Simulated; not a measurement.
PBE against PBE0 for [C9H15O3Si]+, multiplicity 1. Each level is taken at its own relaxed geometries (where no basis is named, def2-SVP; DFT functionals carry a dispersion term only where D3 is named).

The structure compared is the lowest at PBE0 among those that both levels reach and that pass the checks made (modes over 15 cm⁻¹, clear bonding, no singlet with degenerate open orbitals and, where defined, T1 under 0.022 for singlets or 0.03 for open shells and <S²> within 0.1 of the pure value). Its geometry at PBE0:

```xyz
28

C     -2.9147    -1.1339     1.2573
O     -1.7112    -1.1379     0.5037
Si    -0.3888    -0.2147     0.5297
O     -0.3469     0.7705     1.8105
C      0.0483     2.1166     2.0248
O      0.9141    -1.4263     1.0589
C      0.9148    -2.1101     2.3417
C      0.2448     0.2741    -1.1091
C      1.4811     0.9362    -1.2449
C      1.9419     1.3074    -2.5041
C      1.1753     1.0254    -3.6365
C     -0.0510     0.3720    -3.5151
C     -0.5178    -0.0040    -2.2584
H     -3.7574    -0.9158     0.5868
H     -2.8829    -0.3814     2.0592
H     -3.0633    -2.1298     1.6978
H      0.0977     2.6799     1.0806
H     -0.6880     2.5925     2.6861
H      1.0330     2.1417     2.5143
H      1.3134    -1.9477     0.3428
H      0.2633    -2.9917     2.2913
H      1.9488    -2.3843     2.5814
H      0.5382    -1.3825     3.0687
H      2.0928     1.1665    -0.3670
H      2.9005     1.8212    -2.6052
H      1.5387     1.3197    -4.6240
H     -0.6465     0.1545    -4.4045
H     -1.4783    -0.5177    -2.1671
```
Charge +1, spin multiplicity 1.

At PBE0 another end (same bonds; that end against this one: another conformation, C–O–Si–C torsions 59/153/167° against 4/137/178°; C1) lies 0.2 kcal/mol lower; it is left out because the other level gives no like end that passes the checks.

```json
[
 {"quantity": "mean C–C bond (Å)", "PBE": "1.408", "PBE0": "1.398", "PBE − PBE0": "+0.010"},
 {"quantity": "mean C–H bond (Å)", "PBE": "1.105", "PBE0": "1.096", "PBE − PBE0": "+0.008"},
 {"quantity": "mean C–Si bond (Å)", "PBE": "1.834", "PBE0": "1.824", "PBE − PBE0": "+0.011"},
 {"quantity": "mean O–C bond (Å)", "PBE": "1.447", "PBE0": "1.431", "PBE − PBE0": "+0.016"},
 {"quantity": "mean O–H bond (Å)", "PBE": "0.982", "PBE0": "0.972", "PBE − PBE0": "+0.011"},
 {"quantity": "shortest O–Si bond (Å)", "PBE": "1.630", "PBE0": "1.613", "PBE − PBE0": "+0.017"},
 {"quantity": "longest O–Si bond (Å)", "PBE": "1.891", "PBE0": "1.856", "PBE − PBE0": "+0.035"},
 {"quantity": "highest mode (cm⁻¹)", "PBE": "3628", "PBE0": "3786", "PBE − PBE0": "-158"},
 {"quantity": "harmonic zero-point energy (kcal/mol)", "PBE": "141.35", "PBE0": "146.30", "PBE − PBE0": "-4.94"}
]
```

The ab initio and DFT runs are restricted. PBE started from a stationary point reached with GFN2-xTB; PBE0 started from a stationary point reached with GFN2-xTB. Only some starts were tried; other isomers or loose complexes may lie lower. Modes are matched by rank, not by symmetry. 

PBE0 is itself an approximate functional, so these are differences between two approximations. Differences are taken before rounding.
Bonds are judged by distance (1.2 times the sum of covalent radii, 1.32 for bridging hydrogen, 1.5 where pieces are held stiffly; atoms across a flat four-ring of two O, N, S or halogen bridges, and doubly bridged s-block atoms, are not joined).
